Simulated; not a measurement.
Final energies of [CH2F]+ in kcal/mol relative to the state "singlet", each level at its own relaxed geometry (unnamed code in def2-TZVP; correlated levels with the program's default frozen cores; open shells unrestricted; singlets unrestricted at PBE, unrestricted at r2SCAN, unrestricted at B3LYP (VWN5), unrestricted at PBE0, unrestricted at CCSD(T)). A few starts can't show that the lowest structure is among them.

The multiplicity alone is fixed; the levels may sit in different spatial states of the open shells.

CCSD(T) started from a stationary point reached with PBE0/def2-TZVP, and so inherits that basin.

The structure taken as zero, at frozen-core CCSD(T)/def2-TZVP:

```xyz
4

C     -0.0589     0.0056     0.0013
F      1.1678    -0.1115    -0.0266
H     -0.6476    -0.9185    -0.0071
H     -0.4612     1.0244     0.0324
```
Charge +1, spin multiplicity 1.

```tsv
state	ends at CCSD(T) as	PBE	r2SCAN	B3LYP (VWN5)	PBE0	CCSD(T)
triplet	bonds of the start, pyramidal, angles summing to 315° (Cs)	86.0	84.6	91.9	89.7	?
singlet	bonds of the start, trigonal planar (C2v)	0.0	0.0	0.0	0.0	0.0
```

**Question.** Estimate the withheld CCSD(T) energies.

**Answer.** 
- triplet, CCSD(T): 98.9
